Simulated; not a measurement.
Reactions of `BN(C)[SiH2]F`.

Calculated with an electronic-structure code (gas phase, PBE0-D4/def2-TZVP geometries, no zero-point term in ΔE). CCSD(T)/CBS adds triple-zeta CCSD(T) − MP2 to the extrapolated MP2 energy (def2 sets, frozen cores). This one scheme is used for every species. DFT in def2-TZVPP. For Se outer-core shells are correlated without core-valence functions, which leaves a few kJ/mol of doubt a bond. Scalar relativity is left out up to krypton. Each species was taken in one conformer, which may not be the lowest. Close contacts that the SMILES don't draw, and that count in the energies: S···B 2.10 Å in `B[Si](C)(F)S`.

```json
{"reaction": "`BN(C)[SiH2]F` + `N=C=O` → `O=C=N[SiH2]F` + `BNC`", "ωB97X-V (kJ/mol)": "-49", "CCSD(T)/CBS(def2) (kJ/mol)": "-47"}
{"reaction": "`BN(C)[SiH2]F` + `C=CCN[SiH3]` → `BN([SiH3])CC=C` + `CN[SiH2]F`", "ωB97X-V (kJ/mol)": "-9", "CCSD(T)/CBS(def2) (kJ/mol)": "-10"}
{"reaction": "`BN(C)[SiH2]F` + `CO[SiH2]N` → `CO[SiH2]N[SiH2]F` + `BNC`", "ωB97X-V (kJ/mol)": "-23", "CCSD(T)/CBS(def2) (kJ/mol)": "-23"}
{"reaction": "`BN(C)[SiH2]F` + `O[SiH2][SiH3]` → `F[SiH2]O[SiH2][SiH3]` + `BNC`", "ωB97X-V (kJ/mol)": "-78", "CCSD(T)/CBS(def2) (kJ/mol)": "-77"}
{"reaction": "`BN(C)[SiH2]F` + `O[SiH2]S` → `BO[SiH2]S` + `CN[SiH2]F`", "ωB97X-V (kJ/mol)": "0", "CCSD(T)/CBS(def2) (kJ/mol)": "4"}
{"reaction": "`BN(C)[SiH2]F` + `B[SiH2]O` → `B[SiH2]O[SiH2]F` + `BNC`", "ωB97X-V (kJ/mol)": "-79", "CCSD(T)/CBS(def2) (kJ/mol)": "-78"}
{"reaction": "`BN(C)[SiH2]F` + `F[SiH2][SeH]` → `B[Se][SiH2]F` + `CN[SiH2]F`", "ωB97X-V (kJ/mol)": "53", "CCSD(T)/CBS(def2) (kJ/mol)": "50"}
{"reaction": "`BN(C)[SiH2]F` + `[OH][Al]([OH])[F]` → `B[O][Al]([OH])[F]` + `CN[SiH2]F`", "ωB97X-V (kJ/mol)": "-5", "CCSD(T)/CBS(def2) (kJ/mol)": "0"}
{"reaction": "`BN(C)[SiH2]F` + `C[SiH](F)S` → `B[Si](C)(F)S` + `CN[SiH2]F`", "ωB97X-V (kJ/mol)": "151", "CCSD(T)/CBS(def2) (kJ/mol)": "155"}
{"reaction": "`BN(C)[SiH2]F` + `[OH][Al]([Cl])[Cl]` → `B[O][Al]([Cl])[Cl]` + `CN[SiH2]F`", "ωB97X-V (kJ/mol)": "-3", "CCSD(T)/CBS(def2) (kJ/mol)": "2"}
```

Largest T1 diagnostic: 0.018, for `N=C=O`.

Wall times of runs on species here (4 to 16 atoms): PBE0-D4/def2-TZVPP single point (23 runs), 0.85 to 4.7 s each on 2 to 4 threads, plus one NVIDIA H100 GPU for one of the runs; wB97X-V/def2-TZVPP single point (23 runs), 2.5 to 13 s each on 2 to 4 threads, plus one NVIDIA H100 GPU for one of the runs; CCSD(T)/def2-TZVPP single point (23 runs), 2.4 s to 6.2 min each on 2 to 4 threads, plus one NVIDIA H100 GPU for 4 of the runs; PBE0-D4/def2-TZVP vibrational analysis (16 runs), 16 s to 4.2 min each on 2 to 4 threads. They ran on various AMD EPYC, Arm Neoverse and Intel Xeon processors (where recorded). Some hosts and some GPUs were shared, and the program was a development build.
